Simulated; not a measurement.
Values are calculated unless marked as measured or tabulated.
Species: Mn8+. Configuration: [He] 2s2 2p(1/2: 2, 3/2: 3) 3s2 3p6 (not the ground configuration). Level of theory: Dirac Kohn-Sham, relativistic LDA (MacDonald-Vosko exchange, VWN5 correlation), spin-unpolarised, spherical densities, finite nucleus; Fermi nuclear charge, rms radius 3.7057 fm (a radial shooting solver on a logarithmic mesh with Libxc functionals).

X-ray form factor f0, the Fourier transform of the density (f0(0) = 17):

| sin(theta)/lambda (1/angstrom) | f0 (electrons) |
|---|---|
| 0.05 | 16.890 |
| 0.1 | 16.567 |
| 0.15 | 16.051 |
| 0.2 | 15.374 |
| 0.25 | 14.575 |
| 0.3 | 13.696 |
| 0.4 | 11.864 |
| 0.5 | 10.156 |
| 0.6 | 8.733 |
| 0.8 | 6.848 |
| 1 | 5.849 |
| 1.25 | 5.044 |
| 1.5 | 4.303 |
| 2 | 2.946 |

Time and hardware: the run behind this took 0.08 s on one thread (processor not recorded).
